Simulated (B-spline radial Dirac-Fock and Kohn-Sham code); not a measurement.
**Binding energies of At⁺ at several levels of theory**

System: At⁺, 1s2 2s2 2p6 3s2 3p6 3d10 4s2 4p6 4d10 4f14 5s2 5p6 5d10 6s1 6p5 (not the ground configuration).

The density-functional columns are spherical, spin-unpolarised Dirac-Kohn-Sham results without Breit or QED terms: −ε is minus the orbital energy of the initial state and ΔSCF the difference of two total energies. The reference in the last column comes from relaxed Dirac-Fock hole states (ΔSCF) with Breit and QED corrections and a finite nucleus. All numbers are from a radial finite-basis atomic code, in eV; a selection of levels is shown. For the 1s level of heavy atoms much of the gap between ΔSCF and the reference is the Breit and QED part, -558.7 eV here; for other levels the error of the functional can be larger.

```csv
level,LDA −ε,LDA ΔSCF,Dirac-Fock
1s,95608.8,96287.5,95738.4
2s,17328.4,17456.5,17506.9
2p1/2,16679.0,16845.7,16796.2
2p3/2,14082.0,14217.3,14226.2
3s,4235.1,4273.7,4338.9
3p1/2,3937.9,3979.7,4020.3
3p3/2,3352.6,3389.4,3435.3
3d3/2,2863.5,2907.8,2922.6
3d5/2,2740.3,2782.8,2801.5
4s,1004.6,1022.3,1064.7
4p1/2,873.8,891.6,924.8
4p3/2,727.4,743.9,777.5
4d3/2,514.1,530.5,550.5
4d5/2,486.7,502.8,523.0
4f5/2,208.4,224.5,224.9
4f7/2,201.9,217.8,218.7
5p1/2,149.5,158.7,166.1
5d3/2,52.41,59.95,59.56
5d5/2,48.44,55.82,55.58
6s,29.00,34.14,35.15
6p,15.61,19.92,18.16
```

Values without a named source are computed, but for edge energies of neutral atoms, which are taken from tables.
